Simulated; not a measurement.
Consider the ligand exchange at the Si–Br bond: `N[SiH]([SiH3])Br` + `C=N` → `C=N[SiH](N)[SiH3]` + HBr.

Isolated molecules relaxed with PBE0-D4/def2-TZVP; ΔE leaves out vibrations. CBS: MP2 limit from def2 TZ/QZ plus the TZ coupled-cluster correction, frozen cores. This one scheme is used for every species. Functionals use def2-TZVPP. For Br outer-core shells are correlated without core-valence functions, which leaves a few kJ/mol of doubt a bond. Scalar relativity is left out up to krypton. Each species was taken in one conformer, which may not be the lowest.

```csv
level,ΔE (kcal/mol)
PBE0,16.5
MP2/def2-QZVPP,15.8
```

(1) What does CCSD(T)/CBS give? (Best estimate.)

Largest T1 diagnostic among the species: 0.013.

## Answers

(1) The program gave: +16.0 kcal/mol. The listed levels differ from it by 0.5, -0.2 kcal/mol.

CCSD(T)/CBS has its own doubt, a few kJ/mol and more with outer-core shells, so smaller differences from it don't rank the levels.

Wall-clock times of runs on species here: CCSD(T)/def2-TZVPP single point (4 runs), 0.89 s to 4.3 min each. They ran on 2 to 4 threads of various AMD EPYC, Arm Neoverse and Intel Xeon processors (where recorded). Some shared hosts; development build.
